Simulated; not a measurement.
Input (FCI/STO-3G):

Input:
```yaml
crystal:
  periodic: [false, false, false]
  atoms:
    - {symbol: Mn, position_ang: [-0.00000000, -0.00000000, -0.06738732]}
    - {symbol: H, position_ang: [0.00000000, 0.00000000, 1.68468303]}
basis:
  gaussian:
    orbitals: STO-3G
magnetization: {spin_polarized: true, initial_magnetization: 6}
correlation: {method: fci, electrons: outside_noble_gas}
```

Output:

```
Functional definition: HF
integrals: 0.00 GiB planned
361 factors; integrals over basis functions are off by at most 3.7e-8 eV
mean field: 0.05 GiB planned
mean field evaluation 1: about -30970.5159 eV, gradient 5.5e0 eV
mean field evaluation 2: about -30970.5715 eV, gradient 5.6e0 eV
mean field evaluation 4: about -30971.4290 eV, gradient 1.5e0 eV
mean field evaluation 8: about -30971.5591 eV, gradient 1.1e-1 eV
mean field evaluation 16: about -30969.9295 eV, gradient 1.2e1 eV
mean field evaluation 32: about -30970.7575 eV, gradient 1.4e-2 eV
mean field evaluation 64: about -30971.5898 eV, gradient 8.5e-2 eV
mean field evaluation 96: about -30970.4223 eV, gradient 9.2e-3 eV
mean field evaluation 128: about -30970.1181 eV, gradient 1.6e-1 eV
mean field -30971.56041375 eV, -1138.1838519276 hartree, gradient 5.6e-6 eV, S^2 12.005075; 13 other end points of the search recorded, 0 dependent functions left out
determinant -30971.56041375 eV, -1138.1838519276 hartree, with singles and doubles -30972.23269605 eV, -1138.2085578466 hartree
determinant -30970.75752124 eV, -1138.1543461720 hartree, with singles and doubles -30971.39742512 eV, -1138.1778622061 hartree
determinant -30970.39309256 eV, -1138.1409536653 hartree, with singles and doubles -30971.03547000 eV, -1138.1645606008 hartree
9 core orbitals not correlated
reference -30971.49558494 eV, -1138.1814695127 hartree; 7, 1 occupied and 3, 9 virtual orbitals, 361 factors
configuration interaction: 0.01 GiB planned
state -30972.20037940 eV, -1138.2073702316 hartree
Total energy: -30972.20037940 eV, -1138.2073702316 hartree
```
